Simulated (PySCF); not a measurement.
C5H6O, SMILES C=C[C@H]1C=CO1. Geometry: ωB97X-D3(BJ)/def2-SVP. The structure was generated by enumeration; whether it is a known compound was not checked. The values are those of a single conformer.

**Question.** Give the equilibrium geometry at ωB97X-D3(BJ)/def2-SVP (PySCF confirms it by a frequency run) as bond lengths and angles. (Estimate from the structure and the level; the computed values follow.)

**Answer.** One answer among several that fit: 
Atoms: C1 C2 C3 C4 C5 O6 H7 H8 H9 H10 H11 H12. Bond lengths (Å): C1–C2 1.332, C1–H7 1.093, C1–H8 1.094, C2–C3 1.496, C2–H9 1.097, C3–C4 1.523, C3–O6 1.462, C3–H10 1.104, C4–C5 1.339, C4–H11 1.087, C5–O6 1.378, C5–H12 1.093. Angles (°): C2–C1–H7 120.6, C2–C1–H8 121.1, H7–C1–H8 118.3, C1–C2–C3 124.4, C1–C2–H9 120.8, C3–C2–H9 114.9, C2–C3–C4 118.6, C2–C3–O6 113.3, C2–C3–H10 111.5, C4–C3–O6 87.7, C4–C3–H10 114.3, O6–C3–H10 108.9, C3–C4–C5 86.0, C3–C4–H11 136.0, C5–C4–H11 137.9, C4–C5–O6 99.2, C4–C5–H12 140.0, O6–C5–H12 120.9, C3–O6–C5 87.0.
Charge 0, spin multiplicity 1.
